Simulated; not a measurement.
C₃H₄SSi (`C#C[SiH]1CS1`). The species carries charge 0 and has multiplicity 1.

Cartesian coordinates in Å:
```
C -0.714 1.322 -2.140
C -0.190 0.895 -1.141
Si 0.622 0.269 0.348
C 0.004 -1.275 1.123
S -0.430 0.226 2.144
H -1.182 1.698 -3.021
H 2.061 0.585 0.360
H -0.866 -1.772 0.705
H 0.695 -1.948 1.622
```

**Question.** What are the harmonic wavenumbers in cm⁻¹ at PBE0-D4/def2-TZVP (finite differences of forces, unscaled)? (Estimate.)

**Answer.** Computed: 120, 138, 317, 328, 514, 569, 610, 651, 733, 738, 763, 808, 864, 961, 1009, 1419, 2162, 2281, 3126, 3212, 3464.

**Question.** Is this a minimum?

**Answer.** Yes, all 21 modes are real.

**Question.** Give the ideal-gas thermochemistry at 298.15 K and 1 bar (rigid rotor, harmonic oscillator; point group C1, symmetry number 1).

**Answer.** Zero-point energy 148.3 kJ/mol; H(298) − E = 166.9 kJ/mol; entropy 328.3 J/(mol·K), of which translation 166.3, rotation 112.5, vibration 49.4; G(298) − E = 69.1 kJ/mol.

**Question.** And at 400, 500, 600, 800 and 1000 K?

**Answer.** 
```tsv
T (K)	H − E (kJ/mol)	S (J/mol/K)	G − E (kJ/mol)
400	178.1	360.2	34.0
500	190.6	388.2	-3.5
600	204.3	413.2	-43.6
800	234.3	456.2	-130.6
1000	266.9	492.5	-225.6
```

Wall-clock times of runs on this molecule (9 atoms): PBE0-D4/def2-TZVP relaxation, 2 min; PBE0-D4/def2-TZVP vibrational analysis, 11 min. They ran on 2 threads of AMD EPYC 7571. The hosts were shared, so the times are rough. The program was a development build.
